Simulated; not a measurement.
input.yaml

```yaml
crystal:
  periodic: [false, false, false]
  atoms:
    - { symbol: W, position_ang: [0.27392, 0.295899, -0.05771] }
    - { symbol: Cl, position_ang: [-0.417018, -0.108753, 3.46535] }
    - { symbol: O, position_ang: [1.99898, -0.31952, -0.650957] }
    - { symbol: H, position_ang: [2.069908, -0.894731, -1.436217] }
    - { symbol: O, position_ang: [0.055493, 1.999137, -0.882557] }
    - { symbol: H, position_ang: [-0.493138, 2.21316, -1.660048] }
    - { symbol: O, position_ang: [-1.485191, 0.415182, 0.644873] }
    - { symbol: H, position_ang: [-1.832253, -0.342447, 1.162323] }
    - { symbol: O, position_ang: [0.04443, -1.493484, 0.669296] }
    - { symbol: H, position_ang: [0.800525, -2.099186, 0.545355] }
    - { symbol: F, position_ang: [-0.302042, -0.349925, -1.766859] }
    - { symbol: F, position_ang: [1.228117, 1.154014, 1.299983] }
    - { symbol: H, position_ang: [0.25997, 1.009355, 3.177367] }
basis:
  gaussian: { orbitals: def2-SVP }
hamiltonian:
  xc: pbe
relax:
  f_tol: 0.03
  max_steps: 50
```

Command:

```bash
$ dft run input.yaml --threads 4 --pin off --max-ram 5120MiB --backend cpu --events-out ev --progress --plain --runs-dir out
```

Hardware: 4 threads of Intel(R) Xeon(R) 6975P-C (Granite Rapids) (shared host).

Problem. Roughly how long does this run take, and how much memory?

Solution. 70 s, with a peak of 0.26 GiB, for 50 ionic steps.
